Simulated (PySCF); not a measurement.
Isomers of [C6H8FNP]+ (charge +1), one GFN2-xTB conformer each. Single-point energies are computed at PBE0/pcSseg-1 (PySCF, gas phase, no added dispersion term), electronic only.

**Question.** Rank them by PBE0/pcSseg-1 energy, lowest first (kcal/mol).
A. `[CH3:1][C:2]1=[C:3]([F:4])[P@@H+:5]1[CH2:6][CH2:7][C:8]#[N:9]` (charge +1) with C3–P5–C6–C7 -141°, P5–C6–C7–C8 48°
B. `[NH2:1][PH2+:2][c:3]1[cH:4][cH:5][c:6]([F:7])[cH:8][cH:9]1` (charge +1) with H–N1–P2–C3 68° and -74°, N1–P2–C3–C4 8°
C. `[NH2:1][PH2+:2][c:3]1[cH:4][cH:5][cH:6][c:7]([F:8])[cH:9]1` (charge +1) with H–N1–P2–C3 50° and -169°, N1–P2–C3–C4 -150°

**Answer.** C (0.0), B (0.5), A (71.4).

As drawn, the lowest has an N–H bond, which the highest lacks; the highest has a three-membered ring, which the lowest lacks. Neighbours under 5.0 kcal/mol apart (N[PH2+]c1cccc(F)c1 and N[PH2+]c1ccc(F)cc1) can change places with a better method, another conformer or zero-point energy. GFN2-xTB itself gives, in the same order: 0.0, 1.3, 91.6. Both levels put the same isomer lowest; measured from each level's own lowest isomer, the values differ by up to 20.2 kcal/mol (CC1=C(F)[P@@H+]1CCC#N: 91.6 against 71.4).

**Question.** Which frontier levels and rotational constants go with these structures?

**Answer.** 
```csv
SMILES,"HOMO (eV, PBE0/pcSseg-1)",LUMO (eV),"A, B, C (MHz)"
N[PH2+]c1cccc(F)c1,-11.54,-5.83,"2555, 900.5, 682.7"
N[PH2+]c1ccc(F)cc1,-11.67,-5.44,"4285, 701.3, 608.6"
CC1=C(F)[P@@H+]1CCC#N,-13.24,-6.06,"2154, 1004, 738.5"
```

Time and hardware: 3 timed runs behind this (PBE0/pcSseg-1 NMR shielding; inputs of 17 atoms) took 26 to 40 s of wall time each, on one thread of Arm Neoverse V1 or Arm Neoverse V2. The hosts were shared, so the times are rough.
